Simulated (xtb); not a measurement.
xtb was given this input:
```
$ xtb mol.xyz --gfn 1 --chrg 0 --uhf 5 --json

# file mol.xyz
7

O     -0.84317475    -0.87603590    -0.91455838
Si    -0.16941596    -0.08038194     0.34291190
O     -0.28508537     1.51773913    -0.03316397
O      1.37066024    -0.57947772     0.49097699
H     -1.58178239    -0.47345656    -1.36288875
H      0.23413609     2.15205276     0.45211068
H      1.78026866    -1.05105329    -0.23602572
```

Task: What does this run give for the partial charges in atom order, total energy, dipole moment?

Result: 
With five unpaired electrons, this is an excited sextet state of the Si(OH)3 radical, whose ground state is a doublet. For this sextet, the Mulliken partial charges in atom order are O1 -0.22, Si2 0.37, O3 -0.22, O4 -0.21, H5 0.09, H6 0.09, H7 0.09, the total energy is -16.839829 Ha and the dipole moment comes out as 2.98 D.
